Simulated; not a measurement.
Reaction (ligand exchange at the Si–C bond): `[SiH3][C@H]1[O][Ge@@H]1[Cl]` + `BO` → `BO[SiH3]` + `[Cl][GeH]1[CH2][O]1`

Isolated molecules relaxed with PBE0-D4/def2-TZVP; ΔE leaves out vibrations. CCSD(T)/CBS adds triple-zeta CCSD(T) − MP2 to the extrapolated MP2 energy (def2 sets, frozen cores). This one scheme is used for every species. DFT in def2-TZVPP. B3LYP here is the variant with VWN-RPA as its local correlation; programs differ in this. For Ge outer-core shells are correlated without core-valence functions, which leaves a few kJ/mol of doubt a bond. Scalar relativity is left out up to krypton.

```csv
level,ΔE (kJ/mol),difference from CCSD(T)/CBS
PBE-D4,-67.0,12.4
B3LYP-D4,-82.5,-3.1
ωB97M-V,-80.5,-1.1
B2PLYP,-85.7,-6.3
PBE0,-76.1,3.3
CCSD/def2-TZVPP,-84.3,-4.9
CCSD(T)/def2-TZVPP,-80.1,-0.7
HF/def2-QZVPP,-108.2,-28.8
HF/CBS(def2),-108.4,-29.0
MP2/CBS(def2),-79.8,-0.4
CCSD(T)/CBS,-79.4,0
```

Largest T1 diagnostic among the species: 0.014.

The D4 term adds +4.9 kJ/mol with B3LYP and +2.8 kJ/mol with PBE0; it sums over pairs of atoms, weighted by their polarisabilities, and B3LYP, whose exchange is more repulsive, gets the larger term. In def2-TZVPP, CCSD(T) changes the Hartree–Fock value by +26.2 kJ/mol (the triples alone add +4.3 kJ/mol) and MP2 changes it by +25.9 kJ/mol.

CCSD(T)/CBS has its own doubt, a few kJ/mol and more with outer-core shells, so smaller differences from it don't rank the levels.

Wall times of runs on species here (5 to 10 atoms): PBE-D4/def2-TZVPP single point (4 runs), 0.75 to 2.7 s each on 2 to 4 threads; CCSD(T)/def2-QZVPP single point, 37 s on 2 threads. They ran on various AMD EPYC and Arm Neoverse processors (where recorded). Some hosts were shared, so the times are rough. The program was a development build.
